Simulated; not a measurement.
Input (wB97M-V/def2-TZVPD):

Input:
```yaml
crystal:
  periodic: [false, false, false]
  atoms:
    - {symbol: In, position_ang: [-0.00000000, -0.00000000, -1.45502438]}
    - {symbol: I, position_ang: [0.00000000, 0.00000000, 1.34521122]}
basis:
  gaussian:
    orbitals: def2-TZVPD
hamiltonian:
  xc: {name: wB97M-V}
total_charge: -1
magnetization: {spin_polarized: true, initial_magnetization: 1}
```

Output:

```
Functional definition: wB97M-V
integrals: 0.06 GiB planned
921 factors; their error is unknown
integrals: 0.09 GiB planned
243 factors; integrals over basis functions are off by at most 4.3e-5 eV
mean field: 0.84 GiB planned
mean field evaluation 1: about -13274.7081 eV, gradient 1.2e1 eV
mean field evaluation 2: about -13275.2142 eV, gradient 1.0e1 eV
mean field evaluation 4: about -13275.5793 eV, gradient 5.9e-1 eV
mean field evaluation 8: about -13275.7607 eV, gradient 2.9e-1 eV
mean field evaluation 16: about -13275.7613 eV, gradient 2.7e-4 eV
mean field -13275.76128189 eV, -487.8752284754 hartree, gradient 3.6e-5 eV, S^2 0.753515; 2 other end points of the search recorded, 0 dependent functions left out
reference -13275.76132490 eV, -487.8752300559 hartree; 24, 23 occupied and 91, 92 virtual orbitals, 921 factors
Total energy: -13275.76132490 eV, -487.8752300559 hartree
```
